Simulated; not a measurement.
Species: Lr55+. Configuration: [Kr] 4d10 4f2. All-electron calculation, non-relativistic Kohn-Sham, TPSS, spin-polarised, spherical densities, point nucleus; open shells are filled with parallel spins first (spin-orbit coupling, left out, can overturn this in heavy ions); meta-GGA in the generalised Kohn-Sham scheme; relativity is left out, which matters for an element this heavy. Program: a radial shooting solver on a logarithmic mesh with Libxc functionals.

Unscreened Slater integrals over Kohn-Sham orbitals (eV). They are taken over the spin-up orbitals.

integral    value
F0(4f,4f)  98.260
F2(4f,4f)  53.263
F4(4f,4f)  35.087
F6(4f,4f)  25.784
F0(4f,4d)  91.601
F2(4f,4d)  45.353
F4(4f,4d)  29.300
G1(4f,4d)  43.561
G3(4f,4d)  30.926
G5(4f,4d)  22.994
F0(4f,4p)  89.122
F2(4f,4p)  43.783
G2(4f,4p)  30.969
G4(4f,4p)  23.536
F0(4f,4s)  88.290
G3(4f,4s)  25.627
F0(4d,4d)  87.823
F2(4d,4d)  44.878
F4(4d,4d)  30.625
F0(4d,4p)  85.670
F2(4d,4p)  43.778
G1(4d,4p)  52.548
G3(4d,4p)  34.164
F0(4d,4s)  84.901
G2(4d,4s)  39.728
F0(4p,4p)  84.006
F2(4p,4p)  43.869
F0(4p,4s)  83.303
G1(4p,4s)  55.888
F0(4s,4s)  82.683

Derived for the open shells (J is the average intra-shell exchange parameter used in DFT+U). 4f: F4/F2 = 0.659, F6/F2 = 0.484, J = (286 F2 + 195 F4 + 250 F6)/6435 = 4.432 eV.

The run behind this took 0.15 s of wall time on one thread (processor not recorded).
